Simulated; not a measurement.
`[CH3][AlH][SiH2]C` + HCl → `C[SiH2]Cl` + `[CH3][AlH2]`  (cleavage of the Si–Al bond)

Calculated with an electronic-structure code (gas phase, PBE0-D4/def2-TZVP geometries, no zero-point term in ΔE). CBS: MP2 limit from def2 TZ/QZ plus the TZ coupled-cluster correction, frozen cores. This one scheme is used for every species. Functionals use def2-TZVPP. Each species was taken in one conformer, which may not be the lowest.

`[CH3][AlH][SiH2]C`:

Z-matrix (Å, degrees):
```
C
Al 1 1.956
H 1 1.096 2 110.5
H 1 1.092 2 113.7 3 121.6
H 1 1.096 2 110.3 3 -117.0
Si 2 2.462 1 122.0 3 -122.8
H 2 1.595 1 118.2 3 57.2
C 6 1.886 2 114.1 1 -0.4
H 6 1.496 2 109.7 1 121.9
H 6 1.496 2 109.8 1 -122.8
H 8 1.092 6 110.8 2 -59.9
H 8 1.092 6 111.1 2 179.9
H 8 1.092 6 110.8 2 59.7
```

HCl:

Cartesian coordinates in Å:
```
Cl 0.001 0.046 0.638
H -0.001 -0.046 -0.638
```

`C[SiH2]Cl`:

Z-matrix (Å, degrees):
```
C
Si 1 1.857
H 1 1.092 2 110.8
H 1 1.094 2 110.0 3 119.8
H 1 1.092 2 110.8 3 -120.4
Cl 2 2.062 1 109.6 3 60.1
H 2 1.483 1 111.6 3 178.7
H 2 1.483 1 111.5 3 -58.5
```

`[CH3][AlH2]`:

```xyz
7

C    -0.803   -0.389    0.078
Al    0.952    0.451   -0.061
H    -1.435    0.083    0.835
H    -1.332   -0.293   -0.878
H    -0.739   -1.458    0.295
H     1.146    1.988    0.298
H     2.209   -0.381   -0.567
```

Problem. Is it downhill or uphill in electronic energy at CCSD(T)/CBS, and by how much? (Best estimate.)

Solution. Computed: Downhill: ΔE = -102.0 kJ/mol.

Problem. What do these levels give: LDA (SPW92), BLYP-D4, CAM-B3LYP-D4, LC-ωPBE, MP2/def2-SVP, HF/def2-QZVPP? (Estimate.)

Solution. The program gave: LDA (SPW92) -86.6, BLYP-D4 -98.4, CAM-B3LYP-D4 -106.7, LC-ωPBE -100.2, MP2/def2-SVP -103.6, HF/def2-QZVPP -123.8 kJ/mol.

Largest T1 diagnostic among the species: 0.011.

In def2-TZVPP, CCSD(T) changes the Hartree–Fock value by +25.2 kJ/mol (the triples alone add +2.5 kJ/mol) and MP2 changes it by +13.4 kJ/mol. From BLYP to BHLYP (50 % exact exchange), in def2-TZVPP and without D4, ΔE moves by −12.7 kJ/mol.

Wall times of runs on species here (2 to 13 atoms): CCSD(T)/def2-SVP single point (4 runs), 0.1 to 3.3 s each on 2 to 4 threads; PBE0-D4/def2-TZVPP single point (4 runs), 0.2 to 3.2 s each on 2 to 4 threads; LC-wPBE/def2-TZVPP single point, 2.8 s on 4 threads; PBE0-D4/def2-TZVP relaxation (4 runs), 0.65 to 17 s each on 2 to 4 threads; MP2/def2-QZVPP single point (2 runs), 19 to 32 s each on 2 to 4 threads; CCSD(T)/def2-QZVPP single point (2 runs), 0.95 s to 6.2 min each on 2 threads. The processor was Arm Neoverse V1 (where recorded). Some hosts were shared with other jobs. The program was a development build.
